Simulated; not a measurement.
The californium ion Cf56+, configuration [Kr] 4d6 (the NIST ground configuration).

All-electron calculation, scalar-relativistic Kohn-Sham, PBE, spin-unpolarised, spherical densities, point nucleus. Program: a radial shooting solver on a logarithmic mesh with Libxc functionals.

Energy parts (eV):
total: -831652.12
kinetic: 1023572.76
electron-nucleus: -2003834.04
Hartree: 159594.92
exchange-correlation: -10985.75

Orbitals (lengths in bohr, moments of r in powers of bohr):
| orbital | occ. | eigenvalue (eV) | <r^4> | <r^2> | <1/r> |
|---|---|---|---|---|---|
| 1s | 2 | -138873.7 | 1.378e-07 | 0.0002169 | 139.0 |
| 2s | 2 | -29063.87 | 0.00001824 | 0.003213 | 32.77 |
| 2p | 6 | -24099.10 | 0.00001788 | 0.002988 | 26.22 |
| 3s | 2 | -9657.510 | 0.0006155 | 0.02025 | 12.11 |
| 3p | 6 | -8290.137 | 0.0007612 | 0.02217 | 10.30 |
| 3d | 10 | -7255.074 | 0.0005788 | 0.01841 | 9.472 |
| 4s | 2 | -4407.587 | 0.009259 | 0.08154 | 5.731 |
| 4p | 6 | -3914.412 | 0.01199 | 0.09230 | 5.053 |
| 4d | 6 | -3504.163 | 0.01245 | 0.09244 | 4.677 |

The highest occupied level is 4d at -3504.2 eV. The density falls to 0.001 e/bohr^3 at r = 0.80 bohr.

Timing: the calculation behind this needed 0.12 s of wall time on one thread (processor not recorded).
